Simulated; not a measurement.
Born–Oppenheimer molecular dynamics of CH₉AlO₂ (13 atoms, charge 0, multiplicity 1). It starts from a rough guess of a transition structure, not a stationary point.

Theory: UKS PBE0-D4/6-31G.

```
ensemble                      : NVE (velocity Verlet)
time step                     : 0.5 fs
steps asked                   : 150
starting velocities drawn for : 100 K
seed                          : 137076
```

Frames 1 fs apart, positions in Å, forces in eV/Å.

Velocities at 35.0 fs (Å/ps):

```
Al 6.11 -3.31 8.25
C 5.90 3.30 4.84
H -3.15 -3.02 6.04
H -8.86 -18.54 5.60
H 5.14 11.92 12.71
O -13.88 -9.96 -13.71
H 26.59 42.82 15.28
O -4.26 8.95 -4.14
H 16.14 26.83 -0.12
H 7.46 -1.09 7.62
H 38.25 -10.22 28.09
H -30.46 17.25 -38.33
H 2.81 -0.67 -32.00
```

```xyz
13
Properties=species:S:1:pos:R:3:forces:R:3 time_fs=35.0 energy_less_start_eV=-1.120 T=888
Al -0.067 -1.276 0.425 0.42 -0.34 -0.11
C 1.153 0.703 0.914 -0.70 2.09 -1.21
H 1.146 -2.120 -0.083 0.62 -0.46 -0.08
H -0.532 -1.322 1.904 -0.39 0.00 0.69
H -1.157 0.618 -1.382 -2.07 -2.72 -0.29
O -1.172 -0.989 -0.864 -0.93 0.37 -0.14
H 0.388 0.776 0.033 0.80 -0.40 0.56
O -0.543 1.298 -1.282 2.51 2.03 1.01
H 0.656 1.096 1.793 0.07 -0.05 0.37
H 1.813 -0.105 1.131 0.38 -0.92 0.12
H 1.815 1.501 0.506 -0.20 -0.35 0.32
H -1.645 -1.465 -1.531 -0.21 -0.57 -0.37
H -0.655 2.083 -1.779 -0.29 1.31 -0.86
13
Properties=species:S:1:pos:R:3:forces:R:3 time_fs=36.0 energy_less_start_eV=-1.203 T=945
Al -0.060 -1.279 0.434 -0.13 -0.26 -0.60
C 1.158 0.707 0.919 -0.09 2.00 -0.70
H 1.146 -2.125 -0.077 0.65 -0.45 -0.09
H -0.543 -1.341 1.913 -0.35 0.04 0.59
H -1.162 0.617 -1.371 -1.77 -2.41 -0.24
O -1.186 -0.999 -0.878 -0.86 0.07 -0.18
H 0.418 0.816 0.051 0.44 -0.57 0.16
O -0.547 1.308 -1.285 2.19 2.35 0.63
H 0.672 1.123 1.795 0.07 -0.17 0.38
H 1.821 -0.111 1.139 0.04 -0.70 0.04
H 1.852 1.489 0.535 -0.19 -0.27 0.23
H -1.676 -1.450 -1.570 0.25 -0.24 0.26
H -0.653 2.088 -1.815 -0.25 0.61 -0.49
13
Properties=species:S:1:pos:R:3:forces:R:3 time_fs=37.0 energy_less_start_eV=-1.280 T=998
Al -0.054 -1.283 0.442 -0.54 -0.24 -0.92
C 1.164 0.713 0.922 0.67 1.62 0.10
H 1.152 -2.134 -0.072 0.59 -0.38 -0.08
H -0.557 -1.359 1.927 -0.28 0.08 0.39
H -1.183 0.594 -1.362 -0.42 -0.93 -0.06
O -1.201 -1.009 -0.892 -0.83 -0.08 -0.26
H 0.452 0.852 0.070 -0.04 -0.65 -0.37
O -0.549 1.319 -1.289 0.85 1.68 -0.04
H 0.690 1.147 1.800 0.08 -0.31 0.32
H 1.831 -0.123 1.148 -0.40 -0.31 -0.08
H 1.888 1.474 0.567 -0.11 -0.14 0.12
H -1.704 -1.438 -1.607 0.64 -0.03 0.79
H -0.654 2.099 -1.855 -0.20 -0.31 0.09
13
Properties=species:S:1:pos:R:3:forces:R:3 time_fs=38.0 energy_less_start_eV=-1.230 T=964
Al -0.048 -1.286 0.449 -0.83 -0.28 -1.12
C 1.170 0.720 0.926 1.34 1.15 0.94
H 1.164 -2.147 -0.069 0.45 -0.27 -0.03
H -0.573 -1.376 1.946 -0.19 0.12 0.13
H -1.209 0.561 -1.353 0.84 0.45 0.07
O -1.216 -1.019 -0.906 -0.66 -0.01 -0.13
H 0.486 0.881 0.085 -0.52 -0.63 -0.90
O -0.551 1.331 -1.292 -0.38 0.84 -0.55
H 0.707 1.169 1.808 0.09 -0.44 0.21
H 1.836 -0.137 1.155 -0.77 0.08 -0.19
H 1.922 1.459 0.600 0.00 0.00 0.00
H -1.727 -1.426 -1.637 0.80 -0.03 1.01
H -0.657 2.106 -1.895 -0.17 -0.98 0.56
13
Properties=species:S:1:pos:R:3:forces:R:3 time_fs=39.0 energy_less_start_eV=-1.117 T=885
Al -0.043 -1.290 0.457 -1.04 -0.37 -1.26
C 1.177 0.728 0.931 1.72 0.76 1.50
H 1.180 -2.163 -0.065 0.27 -0.12 0.03
H -0.592 -1.392 1.965 -0.09 0.15 -0.13
H -1.226 0.532 -1.344 1.56 1.24 0.12
O -1.232 -1.028 -0.920 -0.25 0.26 0.33
H 0.515 0.904 0.092 -0.80 -0.55 -1.21
O -0.553 1.343 -1.296 -1.08 0.15 -0.75
H 0.726 1.187 1.819 0.06 -0.55 0.09
H 1.834 -0.152 1.161 -0.99 0.34 -0.25
H 1.956 1.443 0.633 0.09 0.12 -0.11
H -1.742 -1.414 -1.657 0.69 -0.22 0.85
H -0.661 2.105 -1.929 -0.15 -1.23 0.78
13
Properties=species:S:1:pos:R:3:forces:R:3 time_fs=40.0 energy_less_start_eV=-1.047 T=837
Al -0.037 -1.294 0.463 -1.21 -0.48 -1.38
C 1.186 0.736 0.937 1.71 0.56 1.56
H 1.198 -2.180 -0.061 0.07 0.03 0.10
H -0.611 -1.407 1.983 0.02 0.18 -0.37
H -1.229 0.515 -1.334 1.81 1.56 0.09
O -1.247 -1.038 -0.934 0.37 0.65 1.08
H 0.536 0.922 0.088 -0.77 -0.48 -1.12
O -0.555 1.356 -1.300 -1.31 -0.45 -0.59
H 0.746 1.200 1.830 -0.01 -0.59 0.00
H 1.823 -0.163 1.165 -1.01 0.41 -0.25
H 1.992 1.428 0.665 0.12 0.18 -0.20
H -1.751 -1.404 -1.669 0.36 -0.52 0.37
H -0.667 2.092 -1.956 -0.16 -1.07 0.70
13
Properties=species:S:1:pos:R:3:forces:R:3 time_fs=41.0 energy_less_start_eV=-1.041 T=832
Al -0.033 -1.298 0.470 -1.35 -0.60 -1.50
C 1.196 0.745 0.944 1.39 0.57 1.10
H 1.218 -2.196 -0.056 -0.12 0.18 0.17
H -0.631 -1.420 1.998 0.11 0.22 -0.55
H -1.215 0.513 -1.323 1.72 1.54 0.01
O -1.263 -1.047 -0.947 1.08 1.03 1.95
H 0.550 0.935 0.073 -0.46 -0.42 -0.65
O -0.558 1.368 -1.305 -1.21 -1.02 -0.11
H 0.765 1.206 1.841 -0.12 -0.56 -0.03
H 1.802 -0.170 1.166 -0.85 0.31 -0.19
H 2.028 1.416 0.695 0.06 0.18 -0.26
H -1.756 -1.400 -1.677 -0.04 -0.83 -0.24
H -0.675 2.069 -1.976 -0.20 -0.59 0.30
13
Properties=species:S:1:pos:R:3:forces:R:3 time_fs=42.0 energy_less_start_eV=-1.056 T=842
Al -0.028 -1.302 0.475 -1.50 -0.73 -1.63
C 1.207 0.755 0.952 0.95 0.72 0.36
H 1.236 -2.211 -0.049 -0.26 0.31 0.22
H -0.649 -1.431 2.007 0.19 0.25 -0.67
H -1.185 0.525 -1.312 1.30 1.20 -0.10
O -1.278 -1.056 -0.959 1.60 1.23 2.57
H 0.560 0.944 0.052 -0.04 -0.36 0.00
O -0.563 1.380 -1.310 -0.81 -1.39 0.57
H 0.783 1.208 1.852 -0.24 -0.46 -0.01
H 1.774 -0.174 1.165 -0.57 0.06 -0.08
H 2.065 1.404 0.722 -0.06 0.12 -0.30
H -1.762 -1.403 -1.688 -0.28 -0.98 -0.62
H -0.684 2.041 -1.994 -0.27 0.05 -0.31
13
Properties=species:S:1:pos:R:3:forces:R:3 time_fs=43.0 energy_less_start_eV=-1.049 T=836
Al -0.024 -1.306 0.481 -1.65 -0.85 -1.78
C 1.219 0.765 0.960 0.55 0.90 -0.39
H 1.252 -2.223 -0.040 -0.36 0.40 0.25
H -0.665 -1.439 2.010 0.24 0.27 -0.72
H -1.142 0.549 -1.302 0.55 0.42 -0.20
O -1.291 -1.064 -0.969 1.77 1.14 2.66
H 0.569 0.950 0.031 0.33 -0.27 0.61
O -0.567 1.391 -1.314 -0.11 -1.11 1.12
H 0.799 1.205 1.863 -0.37 -0.32 0.04
H 1.740 -0.178 1.164 -0.24 -0.25 0.03
H 2.101 1.394 0.747 -0.22 0.03 -0.30
H -1.770 -1.416 -1.705 -0.17 -0.87 -0.49
H -0.696 2.013 -2.015 -0.31 0.52 -0.83
13
Properties=species:S:1:pos:R:3:forces:R:3 time_fs=44.0 energy_less_start_eV=-0.988 T=794
Al -0.021 -1.311 0.485 -1.79 -0.96 -1.94
C 1.231 0.775 0.968 0.29 0.96 -0.94
H 1.264 -2.231 -0.029 -0.41 0.46 0.27
H -0.680 -1.445 2.006 0.27 0.29 -0.71
H -1.094 0.576 -1.293 -0.48 -0.88 -0.26
O -1.304 -1.071 -0.978 1.62 0.84 2.30
H 0.582 0.953 0.016 0.57 -0.15 1.06
O -0.572 1.401 -1.318 0.77 0.17 1.14
H 0.811 1.199 1.874 -0.46 -0.16 0.07
H 1.703 -0.184 1.163 0.04 -0.48 0.12
H 2.135 1.384 0.768 -0.36 -0.06 -0.28
H -1.779 -1.436 -1.726 0.20 -0.56 0.05
H -0.711 1.989 -2.043 -0.28 0.53 -0.87
13
Properties=species:S:1:pos:R:3:forces:R:3 time_fs=45.0 energy_less_start_eV=-0.890 T=726
Al -0.019 -1.316 0.489 -1.91 -1.04 -2.10
C 1.243 0.787 0.975 0.17 0.78 -1.17
H 1.272 -2.235 -0.016 -0.42 0.48 0.25
H -0.691 -1.449 1.995 0.27 0.31 -0.63
H -1.051 0.595 -1.287 -1.37 -2.22 -0.26
O -1.316 -1.078 -0.986 1.40 0.52 1.83
H 0.599 0.955 0.011 0.66 0.00 1.28
O -0.576 1.412 -1.321 1.46 1.90 0.59
H 0.819 1.192 1.886 -0.50 -0.02 0.04
H 1.667 -0.195 1.163 0.23 -0.49 0.15
H 2.166 1.374 0.787 -0.43 -0.12 -0.24
H -1.787 -1.462 -1.746 0.60 -0.22 0.64
H -0.728 1.970 -2.080 -0.16 0.14 -0.39
13
Properties=species:S:1:pos:R:3:forces:R:3 time_fs=46.0 energy_less_start_eV=-0.848 T=697
Al -0.017 -1.322 0.492 -2.00 -1.08 -2.26
C 1.256 0.799 0.982 0.14 0.32 -1.03
H 1.276 -2.234 0.000 -0.39 0.45 0.22
H -0.700 -1.449 1.979 0.23 0.31 -0.49
H -1.020 0.593 -1.284 -1.53 -2.50 -0.26
O -1.327 -1.085 -0.992 1.29 0.31 1.53
H 0.623 0.957 0.018 0.58 0.16 1.24
O -0.579 1.423 -1.323 1.38 2.62 -0.12
H 0.822 1.184 1.898 -0.45 0.09 -0.07
H 1.633 -0.210 1.164 0.31 -0.24 0.13
H 2.193 1.363 0.804 -0.40 -0.13 -0.19
H -1.789 -1.490 -1.760 0.83 0.01 1.00
H -0.747 1.953 -2.120 0.00 -0.33 0.29
```

Of the whole run (75 fs, mean temperature of the second half 794 K): The conserved energy stayed within 0.26 meV per atom of its start (net change -0.0076 meV per atom), so the integration is sound. The system heated up, since it started high on the potential surface and ran downhill. A run of 0.075 ps of so small a system gives no equilibrium averages. The orbitals stay closed-shell, which can raise the energy where a bond breaks towards radicals; this wasn't checked here. Limits of this set-up: no polarisation functions.

The run took 10 min on 1 thread of Arm Neoverse V2, with other jobs on the host, peak memory 0.17 GiB.
